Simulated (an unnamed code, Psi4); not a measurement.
The unnamed-code input:
Unnamed-code input:
```yaml
crystal:
  periodic: [false, false, false]
  atoms:
    - {symbol: O, position_ang: [1.94574608, -0.64293243, -0.49752136]}
    - {symbol: C, position_ang: [0.76467374, -0.34890685, -0.25449092]}
    - {symbol: C, position_ang: [0.39748364, 1.11126077, 0.23529176]}
    - {symbol: C, position_ang: [-1.03841632, 0.95237089, 0.69813773]}
    - {symbol: C, position_ang: [-1.47494887, -0.36740426, 0.00178293]}
    - {symbol: N, position_ang: [-0.29452621, -1.09766790, -0.35253016]}
    - {symbol: H, position_ang: [0.48509318, 1.79318743, -0.61631695]}
    - {symbol: H, position_ang: [1.08203820, 1.44488564, 1.01748495]}
    - {symbol: H, position_ang: [-1.08243356, 0.82731291, 1.78409789]}
    - {symbol: H, position_ang: [-1.68815374, 1.78924854, 0.42315690]}
    - {symbol: H, position_ang: [-2.07245548, -0.13772769, -0.90271006]}
    - {symbol: H, position_ang: [-2.12112673, -0.97369554, 0.65784046]}
basis:
  gaussian:
    orbitals: STO-3G
hamiltonian:
  xc: {name: BHLYP}
total_charge: -1
accuracy: high
```

Q: Give the equivalent Psi4 input.

A: One answer among several that fit: 
```
memory 2 GB

molecule {
-1 1
O     1.94574608   -0.64293243   -0.49752136
C     0.76467374   -0.34890685   -0.25449092
C     0.39748364    1.11126077    0.23529176
C    -1.03841632    0.95237089    0.69813773
C    -1.47494887   -0.36740426    0.00178293
N    -0.29452621   -1.09766790   -0.35253016
H     0.48509318    1.79318743   -0.61631695
H     1.08203820    1.44488564    1.01748495
H    -1.08243356    0.82731291    1.78409789
H    -1.68815374    1.78924854    0.42315690
H    -2.07245548   -0.13772769   -0.90271006
H    -2.12112673   -0.97369554    0.65784046
}

set {
  basis sto-3g
  scf_type pk
  puream true
  d_convergence 1e-8
  dft_radial_points 99
  dft_spherical_points 590
}

energy('bhhlyp')
print_variables()
```

Both were run: the unnamed code gave -282.071597 Eh and Psi4 -282.071597 Eh, 0.000 mEh apart.
